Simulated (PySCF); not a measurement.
Method: PBE-D3(BJ)/def2-TZVP // BP86-D3(BJ)/def2-SVP run with PySCF 2.14.0. Gas-phase values, no solvent. One relaxed conformer stands for a flexible species; it need not be the lowest. 

Reference species: [Zn(OCH3)(SH)] (neutral, multiplicity 1).

| Item | Value |
|---|---|
| charge on the central atom (meta-Löwdin) | 1.14 e |
| LUMO | -1.95 eV |

Changed species: [Zn(OCH3)(N(CH3)2)] (Y = N(CH3)2; the reference has Y = SH).

Question: Give the shifts of the charge on the central atom (meta-Löwdin) and LUMO.

Answer: the charge on the central atom (meta-Löwdin) is nearly the same; the LUMO rises by 0.37 eV, to -1.58 eV.
